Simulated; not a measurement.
Geometry optimisation, DFT PBEsol, scalar-relativistic, plane waves, PAW.

Input file:

```yaml
crystal:
  lattice:
    - [7.53, 0.0, 0.0]
    - [-3.765, 6.521171, 0.0]
    - [0.0, 0.0, 11.0]
  atoms:
    - { symbol: B, position: [0.0, 0.0, 0.09090909] }
    - { symbol: "N", position: [0.22222222, 0.11111112, 0.09090909] }
    - { symbol: B, position: [1.0e-08, 0.33333335, 0.09090909] }
    - { symbol: "N", position: [0.22222223, 0.44444446, 0.09090909] }
    - { symbol: B, position: [1.0e-08, 0.6666667, 0.09090909] }
    - { symbol: "N", position: [0.22222224, 0.77777781, 0.09090909] }
    - { symbol: B, position: [0.33333333, 0.0, 0.09090909] }
    - { symbol: "N", position: [0.55555556, 0.11111112, 0.09090909] }
    - { symbol: B, position: [0.33333334, 0.33333335, 0.09090909] }
    - { symbol: "N", position: [0.55555557, 0.44444446, 0.09090909] }
    - { symbol: B, position: [0.33333335, 0.6666667, 0.09090909] }
    - { symbol: "N", position: [0.55555557, 0.77777781, 0.09090909] }
    - { symbol: B, position: [0.66666667, 0.0, 0.09090909] }
    - { symbol: "N", position: [0.88888889, 0.11111112, 0.09090909] }
    - { symbol: B, position: [0.66666667, 0.33333335, 0.09090909] }
    - { symbol: "N", position: [0.8888889, 0.44444446, 0.09090909] }
    - { symbol: B, position: [0.66666668, 0.6666667, 0.09090909] }
    - { symbol: "N", position: [0.88888891, 0.77777781, 0.09090909] }
    - { symbol: O, position: [0.07407408, 0.25925927, 0.19909091], spin: 1.0 }
    - { symbol: O, position: [-0.18518519, -0.14814815, 0.18272727] }
    - { symbol: H, position: [-0.14534455, -0.14814815, 0.26727273] }
magnetization:
  spin_polarized: true
basis:
  ecutwfc: 420.0
kpoints:
  mp_grid: { grid: [2, 2, 1] }
hamiltonian:
  xc: pbesol
scf:
  occupations: { method: fermi_dirac, width: 0.05 }
  lower_state_search: "off"
relax:
  f_tol: 0.03
  max_steps: 60
  adjacent_minimum: "off"
```

Run as:

```bash
$ dft run input.yaml --threads 2 --pin off --max-ram 5120MiB --backend cpu --events-out ev --progress --plain --runs-dir out
```

Where does it end, and by what steps?

It converged. Limits of this set-up: coarse k mesh, slab without dipole correction, a typed lattice constant that wasn't relaxed here. After 39 steps the energy has fallen by 10.539 eV; O20 moved furthest, 1.61 Å. The start is strongly strained (largest force component 13 eV/Å), so its close contacts needn't be bonds. Parted: B17–O20 (1.63 → 3.36 Å), N18–O20 (1.40 → 2.50 Å).

```tsv
step	energy less start (eV)	largest force component (eV/Å)	accepted
0	0.0000	13.067	yes
2	-7.6802	3.664	yes
4	-9.2126	1.195	yes
6	-9.5674	0.488	yes
8	-9.8746	1.474	yes
10	-10.2273	1.307	yes
12	-10.3602	0.857	yes
14	-10.4268	0.252	yes
16	-10.4316	0.045	yes
18	-10.4320	0.414	no
20	-10.4344	0.033	yes
22	-10.4285	0.947	no
24	-10.4438	0.208	yes
26	-10.4604	0.366	yes
28	-10.4682	0.217	yes
30	-10.4812	0.552	yes
32	-10.4985	0.146	yes
34	-10.5141	0.661	yes
36	-10.5381	0.064	yes
38	-10.5381	0.124	no
39	-10.5395	0.017	yes
```

```xyz
21
Lattice="7.5300 0.0000 0.0000 -3.7650 6.5212 0.0000 0.0000 0.0000 11.0000" Properties=species:S:1:pos:R:3
B 0.019 -0.100 1.363
N 1.279 0.627 0.891
B -1.254 2.065 1.235
N 0.028 2.797 0.904
B -2.514 4.242 0.917
N -1.244 4.966 0.906
B 2.513 -0.104 0.846
N 3.774 0.618 0.773
B 1.276 2.063 0.826
N 2.524 2.795 0.743
B 0.009 4.241 0.875
N 1.263 4.962 0.821
B 5.019 -0.114 0.811
N 6.269 0.594 0.908
B 3.774 2.075 0.792
N 5.012 2.801 0.869
B 2.534 4.239 0.838
N 3.772 4.951 0.973
O -1.301 1.955 2.707
O 0.058 0.070 2.853
H -0.716 -0.334 3.289
```

Whether the end is a true minimum wasn't checked by a vibrational analysis.

Run time: 4.7 min on 2 threads of Intel(R) Xeon(R) CPU @ 2.60GHz (Ice Lake), on a shared host, peak memory 1 GiB.
